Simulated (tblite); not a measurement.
Parent: `[SiH3:1][CH2:2][C:3]1=[CH:4][SiH2:5][CH2:6]1` with Si1–C2–C3–C4 -100°, C4H10Si2.

Structures optimised with GFN2-xTB, isolated species. One conformer each, not checked by frequencies here.

```csv
coordinate of the parent,value
Si1–C2,1.912 Å
C2–C3,1.477 Å
C3=C4,1.344 Å
C4–Si5,1.877 Å
Si5–C6,1.927 Å
C3–C6,1.510 Å
Si1–C2–C3,111.2°
C2–C3–C4,130.7°
C2–C3–C6,124.5°
C4–C3–C6,104.8°
C3–C4–Si5,94.7°
C4–Si5–C6,73.0°
C3–C6–Si5,87.5°
```

Problem. How does the shared frame change in `[CH3:1][C:2](=[O:3])[NH:4][C:5]1=[C:6]([CH2:7][SiH3:8])[CH2:9][SiH2:10]1` with C1–C2–N4–C5 180°, C2–N4–C5–C6 179°, C5–C6–C7–Si8 92°, C6H13NOSi2? Atoms pair as Si1 = Si8, C2 = C7, C3 = C6, C4 = C5, Si5 = Si10, C6 = C9 (parent first).

Solution. 
```tsv
parent	relative	value in the relative	change
Si1–C2	Si8–C7	1.912 Å	0.000
C2–C3	C7–C6	1.481 Å	+0.004
C3=C4	C6=C5	1.341 Å	-0.003
C4–Si5	C5–Si10	1.872 Å	-0.005
Si5–C6	Si10–C9	1.956 Å	+0.029
C3–C6	C6–C9	1.512 Å	+0.002
Si1–C2–C3	Si8–C7–C6	110.9°	-0.3
C2–C3–C4	C7–C6–C5	131.9°	+1.2
C2–C3–C6	C7–C6–C9	125.6°	+1.1
C4–C3–C6	C5–C6–C9	102.5°	-2.3
C3–C4–Si5	C6–C5–Si10	97.7°	+3.0
C4–Si5–C6	C5–Si10–C9	71.1°	-1.9
C3–C6–Si5	C6–C9–Si10	88.7°	+1.2
```

Of the parent's bonds, Si5–C6 changes most (+0.029 Å). Bonds of the relative outside the shared frame: C1–C2 1.511, C2=O3 1.223, C2–N4 1.351, N4–C5 1.386 Å. Point group C1 → C1.

All values are computed, not measured.

Of two timed runs behind this (GFN2-xTB geometry optimisation; inputs of 16 to 23 atoms), the shorter took 1.8 s of wall time and the longer 5.9 s, on one thread of Intel Xeon at 2.5 GHz. The hosts were shared with other jobs.
